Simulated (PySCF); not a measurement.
Zero-point energy (kcal/mol) of eight compounds of closed-shell metals: PBE-D3(BJ) beside ωB97X-D3(BJ), computed with PySCF for isolated molecules in the bases named; differences from unrounded values. The eight are the first of their class met in an unordered collection, after screening for sound electronic states; none was chosen by its value. Each level has its own optimised geometry.

```csv
molecule,basis,ωB97X-D3(BJ),PBE-D3(BJ),difference
"Al(H)(NMe2)(SH) (C2H8AlNS), SMILES C[N](C)[AlH][SH]",def2-SVP,62.57,59.92,-2.65
"Ga(OH)2(PH2) (GaH4O2P), SMILES [OH][Ga]([OH])[PH2]",def2-SVP,28.11,___,___
"Al(Br)(vinyl)(NH2) (C₂H₅AlBrN), SMILES [Br][Al]([CH]=C)[NH2]",def2-SVP,43.56,41.80,-1.76
"Al(Cl)(OMe)(NH2) (CH5AlClNO), SMILES C[O][Al]([NH2])[Cl]",def2-SVP,43.98,42.20,-1.78
"Be(NMe2)(SeH) (C2H7BeNSe), SMILES C[N](C)[Be][SeH]",def2-SVP,58.49,___,___
"AlF2H3O2Si, SMILES [OH][Al]([OH])[SiH](F)F",def2-SVP,26.94,25.75,-1.19
"Al(AsH2)2(F) (AlAs2FH4), SMILES [F][Al]([AsH2])[AsH2]",def2-SVP,21.92,___,___
"Ga(H)2(NMe2) (C₂H₈GaN), SMILES C[N]([GaH2])C",def2-SVP,60.59,58.08,-2.51
```

Task: What belongs in the gaps? (The exact figures need the calculation; the answer reports its results.)

Result: 
- Be(NMe2)(SeH) (C2H7BeNSe), SMILES C[N](C)[Be][SeH], PBE-D3(BJ): 56.17
- Be(NMe2)(SeH) (C2H7BeNSe), SMILES C[N](C)[Be][SeH], difference: -2.32
- Al(AsH2)2(F) (AlAs2FH4), SMILES [F][Al]([AsH2])[AsH2], PBE-D3(BJ): 20.56
- Al(AsH2)2(F) (AlAs2FH4), SMILES [F][Al]([AsH2])[AsH2], difference: -1.36
- Ga(OH)2(PH2) (GaH4O2P), SMILES [OH][Ga]([OH])[PH2], PBE-D3(BJ): 26.68
- Ga(OH)2(PH2) (GaH4O2P), SMILES [OH][Ga]([OH])[PH2], difference: -1.44

PBE-D3(BJ) lies below ωB97X-D3(BJ) in 8 and above it in 0 of the eight; the mean signed difference is -1.88 and the largest -2.65 kcal/mol.
